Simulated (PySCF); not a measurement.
Compound: Ti(C5H4Me)F3, C₆H₇F₃Ti (singlet state).
Cartesian coordinates in Å at the PBE0-D3(BJ)/def2-SVP level; atoms count from 1:
```xyz
17
C6H7F3Ti angstrom
Ti    -0.3531   -0.2967   -1.4286
C      0.3969    0.4294    0.6799
C      1.3462    1.5797    0.7410
C     -1.0209    0.5000    0.6855
C     -1.5389   -0.8085    0.5490
C     -0.4438   -1.7036    0.4732
C      0.7439   -0.9439    0.5576
H      2.2551    1.3728    0.1584
H      1.6513    1.7789    1.7811
H      0.8859    2.4958    0.3452
H     -1.6036    1.4201    0.7072
H     -2.5905   -1.0786    0.4596
H     -0.5094   -2.7783    0.3080
H      1.7583   -1.3298    0.4637
F      1.2597   -0.3213   -2.1201
F     -1.0239    1.2171   -2.0057
F     -1.2417   -1.5336   -2.2945
```

Computed, not measured: TDDFT PBE0/def2-SVPD, vertical, gas phase, core orbitals frozen in the response in PySCF 2.14.0, density-fitted response routines.

Computed states:

```csv
state,E (eV),f
S1,4.01,0.0022
S2,4.03,0.0051
S3,4.24,0.022
S4,4.28,0.011
S5,4.33,0.0030
S6,4.43,0.013
S7,5.40,0.0018
S8,5.65,0.014
S9,5.76,0.0058
S10,6.65,0.266
S11,6.90,0.0089
S12,7.15,0.0001
S13,7.34,0.0002
S14,7.37,0.0005
S15,7.38,0.0066
```

Broadening: Gaussians 0.25 eV wide at half height, area fixed by f = 4.319×10⁻⁹ ∫ε dν̃. The cross-section is σ = 3.8235×10⁻²¹ ε cm², given in Mb (10⁻¹⁸ cm²). The width is an assumption, not a result. The curve ends short of the highest state used, and states not computed would add to its high-energy end.

Question: Give the broadened spectrum and its maxima.

Answer: 
E (eV), σ (Mb) and a bar:
```
     3.64       0.00 
     3.73       0.06 
     3.82       0.46 
     3.91       1.72 #
     4.00       3.74 #
     4.09       6.80 ##
     4.18      12.30 ####
     4.27      16.08 #####
     4.36      13.79 ####
     4.45       8.71 ###
     4.54       3.94 #
     4.63       1.06 
     4.72       0.15 
     4.80       0.01 
     4.89       0.00 
     4.98       0.00 
     5.07       0.01 
     5.16       0.06 
     5.25       0.27 
     5.34       0.71 
     5.43       1.44 
     5.52       3.35 #
     5.61       6.22 ##
     5.70       6.89 ##
     5.79       4.50 #
     5.88       1.78 #
     5.97       0.41 
     6.06       0.05 
     6.15       0.01 
     6.24       0.07 
     6.33       1.24 
     6.42      10.98 ###
     6.51      47.26 ##############
     6.60      99.21 #############################
     6.69     101.89 ##############################
     6.78      52.45 ###############
```

Maxima: 290 nm (4.28 eV), ε about 4200, made up of S3 (53%), S4 (27%) and S6 (12%); 219 nm (5.67 eV), ε about 1900, made up of S8 (76%) and S9 (23%); 186 nm (6.65 eV), ε about 29000, made up of S10 (100%) (ε in L mol⁻¹ cm⁻¹; maxima over ε = 5, shares over 10%).

Question: Coming from long wavelengths, where does ε first pass 100 L mol⁻¹ cm⁻¹?

Answer: At about 325 nm (3.81 eV), 0.20 eV below S1.

Question: What would ε be at 6.65 eV, the highest of these maxima, with half the width (0.125 eV)?

Answer: About 57300 L mol⁻¹ cm⁻¹ against 28800, a factor of about 1.99; a lone state at its own centre would give exactly 2.

Question: On this curve, what absorbance would a 10⁻³ mol/L sample give at 266 nm over a 1 cm path?

Answer: 266 nm is 4.661 eV, where ε is about 150 L mol⁻¹ cm⁻¹, so A = ε c l ≈ 0.15 (Beer–Lambert, with the gas-phase spectrum and the assumed width).

Hardware: 2 threads of an AMD EPYC 7R43 (shared host). Cost: 63 s wall, 2.4 min CPU (with the writing of density and orbital grids), 1.8 GiB resident at most.
